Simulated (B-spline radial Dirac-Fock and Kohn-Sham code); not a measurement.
**Form factor and incoherent scattering function of Co²⁺**

System: cobalt as Co²⁺, 1s2 2s2 2p6 3s2 3p6 3d7, inside a Watson sphere of charge -2 and radius 2.7 Å (a model of the Madelung potential; inside it an electron's potential energy is raised by 10.7 eV).

Input of the calculation (task.json; shells as n, l, electrons):

```json
{"items": [{
  "Z": 27,
  "q": 2,
  "cfg": [[1, 0, 2], [2, 0, 2], [2, 1, 6], [3, 0, 2], [3, 1, 6], [3, 2, 7]],
  "A": 59,
  "rrms": 3.7875,
  "watson": [-2, 2.7],
  "do": ["scatter"],
  "s": [0.0, 0.05, 0.1, 0.15, 0.2, 0.25, 0.3, 0.35, 0.4, 0.45, 0.5, 0.6, 0.7, 0.8, 0.9, 1.0, 1.1, 1.2, 1.4, 1.6, 1.8, 2.0, 2.5, 3.0, 3.5, 4.0, 5.0, 6.0],
  "pz": [0, 0.1, 0.2, 0.3, 0.4, 0.5, 0.6, 0.8, 1.0, 1.2, 1.4, 1.6, 1.8, 2.0, 2.5, 3.0, 4.0, 5.0, 7.0, 10.0, 15.0, 20.0, 30.0, 40.0, 60.0, 100.0],
  "hv_scatter": [1000, 10000, 17479.3, 20000, 30000, 50000, 100000, 200000]
}]}
```

Command: `python xray_run.py task.json out`

Calculated with a radial atomic solver, using Dirac-Fock orbitals of the configuration average with a finite nucleus. f₀ is the Fourier transform of the spherical electron density, S the Waller-Hartree incoherent function, and s = sin θ/λ. The electron scattering factor follows from the Mott-Bethe formula f_e = 0.023934 Å⁻¹·(Z − f₀)/s².

```
s (Å⁻¹)      f₀       S  f_e (Å)
      0  25.000   0.000        –
   0.05  24.715   0.319   21.872
    0.1  23.903   1.192    7.413
   0.15  22.670   2.420    4.606
    0.2  21.160   3.794    3.495
   0.25  19.511   5.174    2.868
    0.3  17.841   6.488    2.436
   0.35  16.232   7.715    2.104
    0.4  14.740   8.855    1.834
   0.45  13.393   9.912    1.608
    0.5  12.204  10.891    1.416
    0.6  10.291  12.622    1.111
    0.7   8.916  14.068    0.883
    0.8   7.947  15.254    0.713
    0.9   7.256  16.225    0.583
      1   6.739  17.027    0.485
    1.1   6.320  17.707    0.409
    1.2   5.951  18.300    0.350
    1.4   5.269  19.306    0.265
    1.6   4.610  20.145    0.209
    1.8   3.985  20.847    0.170
      2   3.420  21.428    0.141
    2.5   2.364  22.452    0.094
      3   1.763  23.070    0.067
    3.5   1.441  23.478    0.050
      4   1.258  23.780    0.039
      5   1.033  24.219    0.025
      6   0.853  24.513    0.017
```

f₀ starts at the number of electrons, 25, and has fallen to half at s ≈ 0.49 Å⁻¹. The sum of ⟨r²⟩ over the electrons is 15.64 bohr². For an ion f_e diverges as s goes to zero, because of the net charge.
